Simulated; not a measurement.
Species: the radon ion Rn53+. Configuration: [Ar] 3d10 4s2 4p3. All-electron calculation, scalar-relativistic Kohn-Sham, SCAN, spin-polarised, spherical densities, finite nucleus; open shells are filled with parallel spins first (spin-orbit coupling, left out, can overturn this in heavy ions); meta-GGA in the generalised Kohn-Sham scheme; Fermi nuclear charge, rms radius 5.6915 fm. Program: a radial shooting solver on a logarithmic mesh with Libxc functionals.

Normalised radial functions P(r) = r R(r), r in bohr:

```
   r/bohr * 3d up, o 4s down (the largest magnitude, 2.71, reaches the edge; | marks zero, & curves that meet)
0.0009349                             *  o
 0.001054                             *  o
 0.001188                             *  o
  0.00134                             *  o
 0.001511                             *   o
 0.001703                             *   o
 0.001921                             *   o
 0.002148                             *   o
 0.002422                             *    o
 0.002731                             *    o
 0.003079                             *    o
 0.003472                             *    o
 0.003914                             *     o
 0.004413                             *     o
 0.004936                             *     o
 0.005566                             *     o
 0.006275                             *     o
 0.007075                             *     o
 0.007978                             *     o
 0.008995                             *    o
  0.01014                             *    o
  0.01134                             *   o
  0.01279                             |* o
  0.01442                             |*o
  0.01626                             |&
  0.01833                            o| *
  0.02067                           o | *
   0.0233                         o   |  *
  0.02607                       o     |  *
  0.02939                      o      |   *
  0.03314                     o       |     *
  0.03736                    o        |      *
  0.04212                    o        |        *
   0.0475                    o        |          *
  0.05355                      o      |            *
   0.0599                        o    |               *
  0.06753                            o|                 *
  0.07614                             | o                  *
  0.08585                             |     o                *
   0.0968                             |         o              *
   0.1091                             |            o             *
   0.1231                             |            o             *
   0.1376                             |           o             *
   0.1552                             |        o               *
    0.175                             |  o                  *
   0.1973                          o  |                  *
   0.2224                   o         |              *
   0.2508             o               |           *
   0.2828         o                   |       *
   0.3163        o                    |    *
   0.3566         o                   |  *
   0.4021            o                | *
   0.4533                 o           |*
   0.5111                     o       *
   0.5763                        o    *
   0.6498                           o *
   0.7268                            o*
   0.8195                             &
   0.9239                             &
    1.042                             &
```

3d up: eigenvalue -5708.8 eV, 0 radial nodes, <r> = 0.147 bohr, 90 % of the charge inside 0.226 bohr. 4s down: eigenvalue -3462.8 eV, 3 radial nodes at r = 0.0173, 0.0707, 0.186 bohr, <r> = 0.319 bohr, 90 % of the charge inside 0.451 bohr.

Cost: the run behind this took 0.5 s of wall time on one thread (processor not recorded).
